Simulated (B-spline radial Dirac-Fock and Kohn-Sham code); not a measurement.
These are calculated numbers from a radial atomic solver; the model is multi-electron Dirac-Fock with separately optimised hole states, Breit and Lamb-shift corrections added in first order. Free atoms and ions in their tabulated ground configurations, energies from the vacuum level.

Q: Order these levels by binding energy, lowest first.
A. Tc²⁺ 2s
B. Au⁺ 3d5/2
C. Bh⁵⁺ 4s
D. Pt⁵⁺ 3s
E. Cd²⁺ 2p3/2
F. Po⁷⁺ 3p1/2

A: B (2223.0 eV), C (2603.0 eV), A (3078.7 eV), D (3386.1 eV), E (3566.1 eV), F (3953.0 eV).
